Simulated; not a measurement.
Cost and result for the atomization energy of `C#CBP` (8 atoms, 7 bonds).

```csv
atom,x (Å),y (Å),z (Å)
C1,-0.669,-1.006,1.918
C2,-0.620,-0.403,0.871
B3,-0.537,0.353,-0.424
P4,0.907,0.110,-1.596
H5,-0.720,-1.535,2.842
H6,-1.459,1.017,-0.795
H7,2.012,0.046,-0.719
H8,1.085,1.419,-2.096
```

The species carries charge 0 and has multiplicity 1. The structure was optimised at the PBE0-D4/def2-TZVP level. It is one conformer, not always the lowest. Program: an electronic-structure code. All runs use 2 threads of an Arm Neoverse V1 on a shared host. Times are those of one run each, without the atoms' runs, and a repeat can differ threefold. Electronic energies, without spin–orbit coupling; frozen cores. CCSD(T)/CBS adds CCSD(T) − MP2 in def2-TZVPP to the MP2 limit, and its time is that of the two runs behind it. T1 = 0.017. B3LYP takes the VWN-RPA correlation (the form of Gaussian; ORCA's B3LYP/G). HSE06 is the plane-wave form, built on full-range PBE exchange.

CCSD(T)/CBS is a level of theory with its own doubt, some kJ/mol a heavy atom from the limit and from the frozen cores, so smaller differences don't rank the functionals.

```csv
level,functions,wall time
LDA (SPW92)/def2-TZVPP,191,1.1 s
revPBE-D4/def2-TZVPP,191,1.9 s
CCSD(T)/def2-SVP,80,1.9 s
PBE0-D4/def2-TZVPP,191,2.5 s
HSE06-D4/def2-TZVPP,191,2.6 s
CAM-B3LYP-D4/def2-TZVPP,191,2.9 s
B3LYP-D4/def2-TZVPP (with forces),191,3.8 s
r2SCAN-D4/def2-TZVPP (with forces),191,4.7 s
ωB97X-V/def2-TZVPP,191,7.5 s
ωB97M-V/def2-TZVPP (with forces),191,11 s
MP2/def2-QZVPP,361,16 s
CCSD(T)/def2-TZVPP,191,44 s
CCSD(T)/CBS(def2),–,59 s
```

Problem. What atomization energy does each give, and how far from CCSD(T)/CBS? (Best estimate.)

Solution. The calculation gave: 
```tsv
level	atomization (kJ/mol)	difference from CCSD(T)/CBS	per bond
LDA (SPW92)/def2-TZVPP	3469.4	461.7	66.0
revPBE-D4/def2-TZVPP	3041.0	33.3	4.8
CCSD(T)/def2-SVP	2853.4	-154.3	-22.0
PBE0-D4/def2-TZVPP	3051.1	43.4	6.2
HSE06-D4/def2-TZVPP	3053.8	46.1	6.6
CAM-B3LYP-D4/def2-TZVPP	3044.7	37.0	5.3
B3LYP-D4/def2-TZVPP (with forces)	3050.4	42.7	6.1
r2SCAN-D4/def2-TZVPP (with forces)	3047.6	39.9	5.7
ωB97X-V/def2-TZVPP	3035.8	28.1	4.0
ωB97M-V/def2-TZVPP (with forces)	3045.5	37.8	5.4
MP2/def2-QZVPP	3028.5	20.8	3.0
CCSD(T)/def2-TZVPP	2928.5	-79.2	-11.3
CCSD(T)/CBS(def2)	3007.7	0.0	0.0
```

From BLYP to BHLYP (50 % exact exchange), in def2-TZVPP and without D4, the atomization energy moves by −86.4 kJ/mol: exact exchange takes away binding that semilocal exchange gives to molecules. In def2-TZVPP, CCSD(T) changes the Hartree–Fock value by +713.4 kJ/mol (the triples alone add +54.4 kJ/mol) and MP2 changes it by +766.9 kJ/mol; breaking electron pairs costs correlation energy, which Hartree–Fock lacks. The D4 term adds +23.6 kJ/mol with B3LYP and +12.3 kJ/mol with PBE0; it sums over pairs of atoms, weighted by their polarisabilities, and B3LYP, whose exchange is more repulsive, gets the larger term.
